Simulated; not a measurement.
A set of 12 reactions (group exchange), with CCSD(T)/CBS values in kJ/mol:

```tsv
reaction	ΔE
`O[Si](O)(O)Cl` + `CCC[TeH]` → `O[Si](O)(O)[TeH]` + `CCCCl`	74.3
`C[Si]1([SeH])CO1` + `C[O][GeH2][Cl]` → `C[O][GeH]([Cl])[SeH]` + `C[SiH]1CO1`	-0.5
`[SiH3][O][Sc]([Cl])[Cl]` + `C1=CC1` → `[SiH3]C1=CC1` + `[OH][Sc]([Cl])[Cl]`	84.7
`CB[TeH]` + `CCCSC` → `CBCSC` + `CC[TeH]`	68.8
`Cl[CH2][AlH][SeH]` + `OCO` → `OC(O)[SeH]` + `[AlH2][CH2]Cl`	192.3
`[F][SbH][SeH]` + `COCC#N` → `C[O][SbH][F]` + `N#CC[SeH]`	15.2
`[SiH3]/C=C/C[SiH3]` + `CC[SiH2]O` → `O[SiH2]CC[SiH3]` + `C=CC[SiH3]`	13.3
`B[Si](B)(C)[SiH3]` + `C[SiH2]CF` → `B[SiH](C)CF` + `B[SiH](C)[SiH3]`	44.8
`S[SiH2][SeH]` + `CC(Cl)C=N` → `C[Se][SiH2]S` + `N=CCCl`	12.2
`COB([SiH3])Cl` + `OC/C=C/Cl` → `COB(O)Cl` + `[SiH3]C/C=C/Cl`	-219.8
`CBO[SiH2][SiH3]` + `C=CCO` → `CBCO` + `C=CO[SiH2][SiH3]`	183.2
`CCCCOC` + `CCC#CCC` → `CCC#CCCCCC` + `COC`	9.2
```

Calculated with an electronic-structure code (gas phase, PBE0-D4/def2-TZVP geometries, no zero-point term in ΔE). CCSD(T)/CBS is the MP2 limit (def2-TZVPP, def2-QZVPP) plus CCSD(T) − MP2 in def2-TZVPP, frozen cores. This one scheme is used for every species. Double bonds are as drawn, so ΔE can hold a change between cis and trans. DFT in def2-TZVPP. B3LYP here is the variant with VWN-RPA as its local correlation; programs differ in this. def2 core potentials past Kr. For Ge, Sb, Sc, Se, Te outer-core shells are correlated without core-valence functions, which leaves a few kJ/mol of doubt a bond. Scalar relativity is left out up to krypton. One conformer a species, not always the lowest. Close contacts that the SMILES don't draw, and that count in the energies: H···B 1.31 Å in `B[Si](B)(C)[SiH3]`.

Give the mean, mean absolute and largest difference (level minus CCSD(T)/CBS, kJ/mol) for: PBE-D4, r2SCAN-D4, PBE0-D4, B3LYP-D4, PBE, r2SCAN, PBE0, MP2/def2-TZVPP, SCS-MP2/def2-TZVPP, CCSD(T)/def2-TZVPP, SCS-MP2/def2-QZVPP, HF/CBS(def2), MP2/CBS(def2), CCSD/CBS(def2). (Best estimate.)

The program gave:
```json
{"level": "PBE-D4", "mean": "0.4", "mean absolute": "12.4", "largest": "49.6"}
{"level": "r2SCAN-D4", "mean": "0.8", "mean absolute": "6.3", "largest": "31.5"}
{"level": "PBE0-D4", "mean": "0.6", "mean absolute": "7.7", "largest": "29.2"}
{"level": "B3LYP-D4", "mean": "-3.5", "mean absolute": "4.9", "largest": "-11.5"}
{"level": "PBE", "mean": "0.7", "mean absolute": "12.4", "largest": "45.3"}
{"level": "r2SCAN", "mean": "0.9", "mean absolute": "6.4", "largest": "30.8"}
{"level": "PBE0", "mean": "0.9", "mean absolute": "7.8", "largest": "25.9"}
{"level": "MP2/def2-TZVPP", "mean": "0.4", "mean absolute": "5.2", "largest": "20.1"}
{"level": "SCS-MP2/def2-TZVPP", "mean": "-2.0", "mean absolute": "3.9", "largest": "-13.0"}
{"level": "CCSD(T)/def2-TZVPP", "mean": "-0.7", "mean absolute": "1.7", "largest": "-4.0"}
{"level": "SCS-MP2/def2-QZVPP", "mean": "-1.6", "mean absolute": "3.6", "largest": "-11.6"}
{"level": "HF/CBS(def2)", "mean": "-7.9", "mean absolute": "17.7", "largest": "-134.8"}
{"level": "MP2/CBS(def2)", "mean": "1.2", "mean absolute": "4.8", "largest": "24.1"}
{"level": "CCSD/CBS(def2)", "mean": "-1.3", "mean absolute": "3.2", "largest": "-22.1"}
```

The largest T1 diagnostic in the set is 0.015, for `[OH][Sc]([Cl])[Cl]` (customary mark 0.02).

CCSD(T)/CBS is a level of theory with its own doubt, and the functionals carry their triple-zeta basis error, so these figures describe this set and don't rank the functionals.

Wall-clock times of runs on species here (5 to 25 atoms): PBE-D4/def2-TZVPP single point (48 runs), 0.35 to 14 s each on 2 to 4 threads, plus one NVIDIA H100 GPU for 4 of the runs; B3LYP-D4/def2-TZVPP single point (48 runs), 0.4 to 23 s each on 2 to 4 threads, plus one NVIDIA H100 GPU for 4 of the runs; r2SCAN-D4/def2-TZVPP single point (48 runs), 0.5 to 18 s each on 2 to 4 threads, plus one NVIDIA H100 GPU for 4 of the runs; CCSD(T)/def2-QZVPP single point (3 runs), 3.1 to 27 s each on one NVIDIA H100 GPU, with 2 threads; PBE0-D4/def2-TZVP relaxation (48 runs), 1.4 s to 3.9 min each on 2 to 4 threads, plus one NVIDIA H100 GPU for 7 of the runs; PBE0-D4/def2-TZVP vibrational analysis (33 runs), 9.5 s to 5.5 min each on 2 to 4 threads, plus one NVIDIA H100 GPU for 2 of the runs. They ran on various AMD EPYC, Arm Neoverse and Intel Xeon processors (where recorded). Some hosts and some GPUs were shared, and the program was a development build.
